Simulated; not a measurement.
Species: Fr II. Configuration: [Hg] 6p5 5f1 (not the ground configuration). Method: scalar-relativistic Kohn-Sham, PBEsol, spin-polarised, spherical densities, finite nucleus; open shells are filled with parallel spins first (spin-orbit coupling, left out, can overturn this in heavy ions); Fermi nuclear charge, rms radius 5.6951 fm; computed with a radial shooting solver on a logarithmic mesh with Libxc functionals.

Normalised radial functions P(r) = r R(r), r in bohr:

```
   r/bohr * 6p up, o 6p down, + 5f up (the largest magnitude, 0.775, reaches the edge; | marks zero, & curves that meet)
 0.001333                             &
 0.001865                             &
 0.002589                             &
 0.003623                             &
 0.005069                             +&
 0.007094                             +&
 0.009926                             + &
  0.01389                             +  &
  0.01944                             +   &
   0.0272                             +    &
  0.03776                             +   &
  0.05284                             + &
  0.07393                           & |+
   0.1035                       &     |+
   0.1448                        &    |  +
   0.2026                             |  &+
   0.2835                             |   +    &
   0.3967                             |  &
   0.5507                   &        +|
   0.7706                 &     +     |
    1.078                   +         |   &
    1.509                 +           |                      &
    2.112                 +           |                          &
    2.955                 +           |                &
    4.135                 +           |     &
    5.786                  +          |&
    8.032                   +         &
    11.24                       +     &
    15.73                           + &
    22.01                             &
```

6p up: eigenvalue -21.428 eV, 4 radial nodes at r = 0.0641, 0.183, 0.427, 1.01 bohr, <r> = 2.17 bohr, 90 % of the charge inside 3.15 bohr. 6p down: eigenvalue -20.546 eV, 4 radial nodes at r = 0.0641, 0.183, 0.427, 1.01 bohr, <r> = 2.17 bohr, 90 % of the charge inside 3.15 bohr. 5f up: eigenvalue -2.464 eV, 1 radial node at r = 0.505 bohr, <r> = 5.61 bohr, 90 % of the charge inside 9.94 bohr.

Timing: the run behind this took 0.39 s on one thread (processor not recorded).
